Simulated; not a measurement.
The numbers below are computed, except where a source is named.
All-electron atom: Pu in [Rn] 5f6 7s2. Level of theory: scalar-relativistic Kohn-Sham, PBE, spin-polarised, spherical densities, point nucleus; open shells are filled with parallel spins first (spin-orbit coupling, left out, can overturn this in heavy ions) (a radial shooting solver on a logarithmic mesh with Libxc functionals).

Local quantities along the radius. ELF = 1/(1 + alpha^2) is the electron localisation function; alpha = (tau - tau_W)/tau_unif compares the Pauli kinetic energy density with that of the uniform gas (summed over spins); -r V(r) is the screened charge that the Kohn-Sham potential of spin up presents (atomic units). tau is taken from the large components.

| r (bohr) | ELF | alpha | -r V(r) |
|---|---|---|---|
| 0.001404 | 0.999 | 0.02459 | 93.10 |
| 0.001934 | 0.999 | 0.03095 | 92.73 |
| 0.002685 | 0.998 | 0.04198 | 92.22 |
| 0.003697 | 0.996 | 0.06175 | 91.54 |
| 0.005091 | 0.990 | 0.1017 | 90.63 |
| 0.007068 | 0.963 | 0.1953 | 89.40 |
| 0.009733 | 0.848 | 0.4233 | 87.83 |
| 0.0134 | 0.535 | 0.9324 | 85.79 |
| 0.01861 | 0.335 | 1.410 | 83.10 |
| 0.02562 | 0.493 | 1.014 | 79.83 |
| 0.03557 | 0.728 | 0.6108 | 75.66 |
| 0.04899 | 0.667 | 0.7068 | 70.67 |
| 0.06746 | 0.369 | 1.308 | 64.73 |
| 0.09365 | 0.525 | 0.9521 | 57.78 |
| 0.129 | 0.698 | 0.6575 | 50.23 |
| 0.1776 | 0.354 | 1.349 | 42.10 |
| 0.2465 | 0.542 | 0.9186 | 33.70 |
| 0.3395 | 0.696 | 0.6612 | 25.89 |
| 0.4676 | 0.330 | 1.426 | 19.11 |
| 0.6491 | 0.574 | 0.8621 | 13.46 |
| 0.8939 | 0.550 | 0.9043 | 8.937 |
| 1.231 | 0.427 | 1.159 | 5.621 |
| 1.709 | 0.559 | 0.8889 | 3.394 |
| 2.353 | 0.327 | 1.434 | 2.014 |
| 3.241 | 0.161 | 2.283 | 1.228 |
| 4.499 | 0.540 | 0.9224 | 0.8647 |
| 6.195 | 0.833 | 0.4476 | 0.5627 |
| 8.532 | 0.707 | 0.6442 | 0.3752 |
| 11.84 | 0.095 | 3.090 | 0.1512 |

On this mesh the ELF has minima near r = 0.019, 0.067, 0.21, 0.47, 1.2, 3.2 bohr, which separate the shells, and maxima near 0.042 (0.74), 0.13 (0.70), 0.29 (0.70), 0.76 (0.64), 1.7 (0.56), 6.2 (0.83).

Self-consistent cycle (total energy in hartree, residual of the potential): 1: -29569.92972, 1e+01; 2: -29572.16698, 6e+00; 3: -29571.52698, 1e+00; 4: -29571.20331, 3e-01; 5: -29571.21055, 5e-02; 6: -29571.21881, 2e-02; 7: -29571.21931, 4e-03; 8: -29571.21935, 1e-03; 9: -29571.21935, 6e-05; 10: -29571.21935, 7e-05; 11: -29571.21935, 8e-07; 12: -29571.21935, 1e-07; 13: -29571.21935, 7e-08; 14: -29571.21935, 9e-09.

Timing: the run behind this took 0.54 s of wall time on one thread (processor not recorded).
